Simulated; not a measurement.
Species: Ac41+. Configuration: [Kr] 4d10 4f2.

Method: Dirac Kohn-Sham, LB94 model potential, spin-unpolarised, spherical densities, finite nucleus; open shells fill j = l - 1/2 first; Fermi nuclear charge, rms radius 5.6697 fm; computed with a radial shooting solver on a logarithmic mesh with Libxc functionals.

Energy parts (eV):
| part | energy |
|---|---|
| kinetic | 817331.41 |
| electron-nucleus | -1643920.87 |
| Hartree | 163097.91 |
(The LB94 potential has no energy functional, so no total or exchange-correlation energy is given.)

Orbitals (lengths in bohr, moments of r in powers of bohr):
| orbital | occ. | eigenvalue (eV) | <1/r> | <r^2> |
|---|---|---|---|---|
| 1s1/2 | 2 | -108831.3 | 115.7 | 0.0002867 |
| 2s1/2 | 2 | -21514.44 | 29.07 | 0.004243 |
| 2p1/2 | 2 | -20817.51 | 29.08 | 0.002937 |
| 2p3/2 | 4 | -17544.39 | 21.97 | 0.004105 |
| 3s1/2 | 2 | -6666.699 | 10.66 | 0.02715 |
| 3p1/2 | 2 | -6346.396 | 10.59 | 0.02442 |
| 3p3/2 | 4 | -5590.924 | 8.727 | 0.03033 |
| 3d3/2 | 4 | -5071.245 | 8.614 | 0.02284 |
| 3d5/2 | 6 | -4915.087 | 8.227 | 0.02442 |
| 4s1/2 | 2 | -2796.250 | 4.837 | 0.1160 |
| 4p1/2 | 2 | -2653.385 | 4.761 | 0.1142 |
| 4p3/2 | 4 | -2429.666 | 4.114 | 0.1355 |
| 4d3/2 | 4 | -2200.353 | 3.990 | 0.1291 |
| 4d5/2 | 6 | -2155.421 | 3.856 | 0.1351 |
| 4f5/2 | 2 | -1875.933 | 3.676 | 0.1132 |
| 4f7/2 | 0 | -1862.634 | 3.627 | 0.1156 |

The highest occupied level is 4f5/2 at -1875.9 eV. Summed over all electrons, <r^2> = 3.050 bohr^2, which gives a Langevin (diamagnetic) susceptibility term of -2.42 x 10^-6 cm^3/mol. The electron density at the nucleus is 4.845e+06 e/bohr^3.

Run time: the run behind this needed 0.12 s of wall time on one thread (processor not recorded).
